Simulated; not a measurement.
Two isomers of C7H12: A = `CC1=CCCCC1`, B = `CC#CCCCC`.

Isolated molecules relaxed with PBE0-D4/def2-TZVP; ΔE leaves out vibrations. CCSD(T)/CBS adds triple-zeta CCSD(T) − MP2 to the extrapolated MP2 energy (def2 sets, frozen cores). Functionals use def2-TZVPP. B3LYP here is the variant with VWN-RPA as its local correlation; programs differ in this. Each species was taken in one conformer, which may not be the lowest.

A:

```xyz
19

C     0.059    1.304   -2.116
C     0.102    0.548   -0.828
C     1.211    0.451   -0.097
C     1.317   -0.326    1.178
C     0.133   -1.261    1.379
C    -1.169   -0.550    1.052
C    -1.184   -0.102   -0.402
H    -0.661    2.128   -2.065
H    -0.268    0.657   -2.938
H     1.035    1.717   -2.375
H     2.109    0.961   -0.440
H     1.393    0.370    2.025
H     2.253   -0.893    1.184
H     0.121   -1.643    2.404
H     0.243   -2.129    0.719
H    -2.028   -1.195    1.257
H    -1.271    0.327    1.701
H    -2.012    0.595   -0.576
H    -1.383   -0.959   -1.061
```

B:

```xyz
19

C    -1.1330    2.8256    1.9549
C    -0.8525    1.4332    1.6577
C    -0.6250    0.2774    1.4157
C    -0.3275   -1.1134    1.1075
C     0.6612   -1.2791   -0.0477
C     0.1415   -0.7429   -1.3699
C     1.1443   -0.8962   -2.4997
H    -0.9726    3.4557    1.0761
H    -2.1697    2.9577    2.2751
H    -0.4862    3.1963    2.7542
H     0.0708   -1.6006    2.0038
H    -1.2608   -1.6357    0.8651
H     1.5977   -0.7729    0.2104
H     0.8979   -2.3441   -0.1503
H    -0.7891   -1.2628   -1.6273
H    -0.1235    0.3119   -1.2462
H     1.4082   -1.9461   -2.6571
H     2.0689   -0.3549   -2.2803
H     0.7495   -0.5092   -3.4419
```

Which is lower in electronic energy at CCSD(T)/CBS, and by how much? (An estimate is asked.)

The calculation gave: A, by 130.7 kJ/mol.

Give E(B) − E(A) in kJ/mol with B3LYP, B2PLYP, CCSD/def2-TZVPP, MP2/def2-TZVPP, PBE-D4, r2SCAN-D4, ωB97M-V. (Estimate.)

Computed: B3LYP 111.6, B2PLYP 116.9, CCSD/def2-TZVPP 130.2, MP2/def2-TZVPP 129.0, PBE-D4 137.2, r2SCAN-D4 137.2, ωB97M-V 134.0. None reverses the order clearly.

Largest T1 diagnostic: 0.010.

From PBE to PBE0 (25 % exact exchange), in def2-TZVPP and without D4, E(B) − E(A) moves by +11.5 kJ/mol. The D4 term adds +13.9 kJ/mol with B3LYP and +7.2 kJ/mol with PBE0; it sums over pairs of atoms, weighted by their polarisabilities, and B3LYP, whose exchange is more repulsive, gets the larger term.

Wall times of runs on species here (19 atoms): B97M-V/def2-TZVPP single point, 4.1 s; PBE-D4/def2-TZVPP single point (2 runs), 2.9 to 9.5 s each; PBE0-D4/def2-TZVPP single point (2 runs), 3.5 to 9.5 s each; wB97M-V/def2-TZVPP single point (2 runs), 5.5 to 11 s each; CCSD(T)/def2-TZVPP single point (2 runs), 10 to 17 s each; PBE0-D4/def2-TZVP relaxation (2 runs), 13 to 21 s each. They ran on one NVIDIA H100 GPU, with 2 threads of AMD EPYC 7R13. The hosts and some GPUs were shared, so the times are rough. The program was a development build.
